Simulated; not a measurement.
All-electron atom: the zinc ion Zn+ in [Ne] 3s2 3p5.5 3d10 4s1 4p0.5 (fractional occupations, a model configuration).

Method: Dirac Kohn-Sham, BLYP, spin-unpolarised, spherical densities, finite nucleus; open shells fill j = l - 1/2 first; Fermi nuclear charge, rms radius 3.9283 fm; computed with a radial shooting solver on a logarithmic mesh with Libxc functionals.

Energy parts (eV):
| part | energy |
|---|---|
| total | -48831.024 |
| kinetic | 49741.469 |
| electron-nucleus | -117396.519 |
| Hartree | 20768.082 |
| exchange-correlation | -1944.056 |

Orbitals (lengths in bohr, moments of r in powers of bohr; r(max) is where P^2 peaks):
| orbital | occ. | eigenvalue (eV) | <1/r> | <r^4> | <r^2> | r(max) |
|---|---|---|---|---|---|---|
| 1s1/2 | 2 | -9542.856 | 30.23 | 0.00002981 | 0.003404 | 0.03291 |
| 2s1/2 | 2 | -1173.380 | 6.621 | 0.006322 | 0.06030 | 0.1893 |
| 2p1/2 | 2 | -1035.624 | 6.581 | 0.004505 | 0.04713 | 0.1501 |
| 2p3/2 | 4 | -1011.706 | 6.424 | 0.004772 | 0.04866 | 0.1529 |
| 3s1/2 | 2 | -143.6172 | 2.102 | 0.4628 | 0.5331 | 0.5875 |
| 3p1/2 | 2 | -99.9019 | 1.971 | 0.6002 | 0.5831 | 0.5856 |
| 3p3/2 | 3.5 | -96.8028 | 1.933 | 0.6379 | 0.6009 | 0.5937 |
| 3d3/2 | 4 | -24.3232 | 1.562 | 2.545 | 0.9716 | 0.5599 |
| 3d5/2 | 6 | -23.9467 | 1.551 | 2.632 | 0.9869 | 0.5628 |
| 4s1/2 | 1 | -15.5895 | 0.5638 | 62.00 | 6.146 | 1.926 |
| 4p1/2 | 0.5 | -8.9798 | 0.4347 | 177.9 | 10.18 | 2.399 |
| 4p3/2 | 0 | -8.8336 | 0.4285 | 186.7 | 10.45 | 2.434 |

The highest occupied level is 4p1/2 at -8.980 eV. Summed over all electrons, <r^2> = 25.80 bohr^2, which gives a Langevin (diamagnetic) susceptibility term of -20.4 x 10^-6 cm^3/mol. The density falls to 0.001 e/bohr^3 at r = 3.88 bohr. The electron density at the nucleus is 2.509e+04 e/bohr^3.

The run behind this took 0.15 s of wall time on one thread of Arm Neoverse N1. The host was shared with other jobs, which can slow a run.
